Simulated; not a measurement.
The radon ion Rn62+, configuration [Ar] 3d6 (the NIST ground configuration). Method: Dirac Kohn-Sham, PBE, spin-unpolarised, spherical densities, point nucleus; open shells are shared between the two j in proportion to 2j + 1; computed with a radial shooting solver on a logarithmic mesh with Libxc functionals.

Unscreened Slater integrals over Kohn-Sham orbitals (cm^-1). Large and small components are both included. Empty in this configuration: 4s1/2.

integral,value
"F0(3d5/2,3d5/2)",1383200
"F2(3d5/2,3d5/2)",715600
"F4(3d5/2,3d5/2)",463050
"F0(3d5/2,3d3/2)",1404900
"F2(3d5/2,3d3/2)",721940
"G2(3d5/2,3d3/2)",702460
"G4(3d5/2,3d3/2)",454250
"F0(3d5/2,3p3/2)",1278800
"F2(3d5/2,3p3/2)",609490
"G1(3d5/2,3p3/2)",633350
"G3(3d5/2,3p3/2)",427680
"F0(3d5/2,3p1/2)",1350200
"G3(3d5/2,3p1/2)",481790
"F0(3d5/2,4s1/2)",809850
"G2(3d5/2,4s1/2)",79499
"F0(3d3/2,3d3/2)",1428100
"F2(3d3/2,3d3/2)",730090
"F0(3d3/2,3p3/2)",1295600
"F2(3d3/2,3p3/2)",606360
"G1(3d3/2,3p3/2)",616350
"G3(3d3/2,3p3/2)",415970
"F0(3d3/2,3p1/2)",1370500
"G1(3d3/2,3p1/2)",740580
"F0(3d3/2,4s1/2)",815060
"G2(3d3/2,4s1/2)",78379
"F0(3p3/2,3p3/2)",1219200
"F2(3p3/2,3p3/2)",604660
"F0(3p3/2,3p1/2)",1276400
"G2(3p3/2,3p1/2)",601540
"F0(3p3/2,4s1/2)",792130
"G1(3p3/2,4s1/2)",84317
"F0(3p1/2,3p1/2)",1346800
"F0(3p1/2,4s1/2)",808970
"G1(3p1/2,4s1/2)",85273
"F0(4s1/2,4s1/2)",649980

Cost: the run behind this took 0.11 s (wall time) on one thread (processor not recorded).
